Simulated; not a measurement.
Saddle point of CH8OSSi, singlet (CH₆OSi ([CH3][O][SiH3]) + H₂S → CH₆OSSi ([CH3][O][SiH2][SH]) + H₂; bonds formed: Si1–S8, H2–H7; bonds broken: Si1–H2, H7–S8), PBE0-D4/def2-TZVP structure:

```xyz
12
angstrom
Si 0.3123 0.6422 0.1193
H 1.3854 0.2688 -1.1330
O -0.7527 -0.1262 -0.8890
C -1.8729 -0.8651 -0.4671
H 0.2500 2.1033 -0.0675
H -0.1248 0.0746 1.4221
H 2.0212 0.4877 -0.4372
S 2.5665 0.9563 1.1199
H -2.7912 -0.3120 -0.6850
H -1.8432 -1.0727 0.6099
H -1.9010 -1.8153 -1.0060
H 2.7505 -0.3418 1.4137
```

Energies are electronic, without zero-point energy. Barriers and step energies count from the start structure reached by relaxing down the imaginary mode; all methods use the PBE0-D4 structures, on which another method's saddle can fall below an end. Basis: def2-TZVPP, with def2-QZVPP for the basis limit; cores frozen in the correlated methods. B3LYP uses VWN-RPA correlation. Extrapolation: Hartree–Fock as exp(−7.88 √X), correlation as X^−2.97.

```
      method  barrier (eV)  step energy (eV)
       SPW92         1.186            -0.385
      PBE-D4         1.479            -0.454
     BLYP-D4         1.753            -0.418
   r2SCAN-D4         1.645            -0.465
      B97M-V         1.818            -0.409
     PBE0-D4             ?            -0.428
    B3LYP-D4         1.901            -0.393
  r2SCAN0-D4         1.789            -0.438
    BHLYP-D4         2.154            -0.360
CAM-B3LYP-D4             ?            -0.352
     wB97X-V         2.004            -0.386
     wB97M-V         1.942            -0.395
      B2PLYP         1.980            -0.391
    PBE-QIDH         1.869            -0.427
  RPA on PBE         2.078            -0.329
          HF         2.787            -0.262
         MP2             ?            -0.465
        CCSD         2.175            -0.341
     CCSD(T)         2.034            -0.380
```

Question: Fill in the withheld barriers. (To be estimated.)

Answer: The calculation gives: CAM-B3LYP-D4 2.016; MP2 1.938; PBE0-D4 1.688 eV. Each is the energy of the saddle less that of the start structure, by the same method.

For comparison, the barrier by CCSD(T) at an estimated basis limit (MP2 extrapolated from triple and quadruple zeta, plus CCSD(T) − MP2 in triple zeta) is 1.954 eV.

T1 diagnostic: at most 0.013.

Labels in which every atom is bracketed show which atoms are joined, not bond orders.

For scale, one of the runs: CCSD(T)/def2-TZVPP, 258 basis functions (an equivalent command: `dft run in.yaml --threads 4`). Hardware: 4 CPU threads, shared host. Wall time 57 s; peak host memory 5.7 GiB.
